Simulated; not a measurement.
S III, configuration [Ne] 3s1.5 3p2 4s0.5 (fractional occupations, a model configuration). Calculated with a radial shooting solver on a logarithmic mesh with Libxc functionals: scalar-relativistic Kohn-Sham, AM05, spin-polarised, spherical densities, finite nucleus; open shells are filled with parallel spins first; Fermi nuclear charge, rms radius 3.2611 fm.

Local quantities along the radius. ELF = 1/(1 + alpha^2) is the electron localisation function; alpha = (tau - tau_W)/tau_unif compares the Pauli kinetic energy density with that of the uniform gas (summed over spins). tau is taken from the large components.

r (bohr)	ELF	alpha
0.004076	1.000	0.01050
0.005307	1.000	0.01095
0.006855	1.000	0.01162
0.008927	1.000	0.01264
0.01162	1.000	0.01417
0.01514	1.000	0.01648
0.01955	1.000	0.01998
0.02546	0.999	0.02590
0.03315	0.999	0.03639
0.04317	0.997	0.05667
0.05576	0.990	0.09851
0.0726	0.961	0.2022
0.09454	0.814	0.4782
0.1231	0.434	1.141
0.159	0.229	1.834
0.2071	0.338	1.399
0.2696	0.662	0.7144
0.3511	0.836	0.4433
0.4535	0.862	0.4008
0.5905	0.729	0.6091
0.769	0.228	1.840
1.001	0.153	2.354
1.304	0.668	0.7047
1.684	0.827	0.4575
2.193	0.543	0.9165
2.856	0.125	2.649
3.718	0.201	1.992
4.803	0.767	0.5506
6.254	0.974	0.1637
8.144	0.995	0.06934

On this mesh the ELF has minima near r = 0.16, 0.87, 3.2 bohr, which separate the shells, and maxima near 0.45 (0.86), 1.7 (0.83).

The calculation behind this needed 0.19 s (wall time) on one thread (processor not recorded).
